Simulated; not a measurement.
Consider the cleavage of the Ga–Si bond: `C[SiH2][GaH][Cl]` + HBr → `[Cl][GaH][Br]` + `C[SiH3]`.

Calculated with an electronic-structure code (gas phase, PBE0-D4/def2-TZVP geometries, no zero-point term in ΔE). CCSD(T)/CBS adds triple-zeta CCSD(T) − MP2 to the extrapolated MP2 energy (def2 sets, frozen cores). This one scheme is used for every species. DFT in def2-TZVPP. For Br, Ga outer-core shells are correlated without core-valence functions, which leaves a few kJ/mol of doubt a bond. Scalar relativity is left out up to krypton. One conformer a species, not always the lowest.

Question: Is it downhill or uphill in electronic energy at CCSD(T)/CBS, and by how much? (Estimate.)

Answer: The calculation gave: Downhill: ΔE = -112.0 kJ/mol.

Question: What do these levels give: r2SCAN-D4, PBE0-D4, ωB97M-V, PBE-QIDH, revPBE, r2SCAN, PBE0, BHLYP, CCSD/def2-TZVPP, HF/def2-QZVPP, SCS-MP2/def2-QZVPP, MP2/CBS(def2)? (An estimate is asked.)

Answer: The calculation gave: r2SCAN-D4 -112.5, PBE0-D4 -106.1, ωB97M-V -114.5, PBE-QIDH -117.5, revPBE -101.6, r2SCAN -113.4, PBE0 -108.4, BHLYP -123.7, CCSD/def2-TZVPP -115.6, HF/def2-QZVPP -139.9, SCS-MP2/def2-QZVPP -121.2, MP2/CBS(def2) -119.4 kJ/mol.

Largest T1 diagnostic among the species: 0.012.

From BLYP to BHLYP (50 % exact exchange), in def2-TZVPP and without D4, ΔE moves by −15.8 kJ/mol. The D4 term adds +3.7 kJ/mol with B3LYP and +2.3 kJ/mol with PBE0; it sums over pairs of atoms, weighted by their polarisabilities, and B3LYP, whose exchange is more repulsive, gets the larger term.

B3LYP here is the variant with VWN-RPA as its local correlation; programs differ in this.

Wall-clock times of runs on species here (2 to 10 atoms): PBE0-D4/def2-TZVPP single point (4 runs), 0.5 to 6 s each on 2 to 4 threads; wB97M-V/def2-TZVPP single point (4 runs), 1.5 to 21 s each on 2 to 4 threads; CCSD(T)/def2-TZVPP single point (4 runs), 0.89 s to 6.2 min each on 2 to 4 threads; MP2/def2-QZVPP single point (2 runs), 10 to 43 s each on 2 threads. They ran on various AMD EPYC, Arm Neoverse and Intel Xeon processors (where recorded). Some hosts were shared with other jobs. The program was a development build.
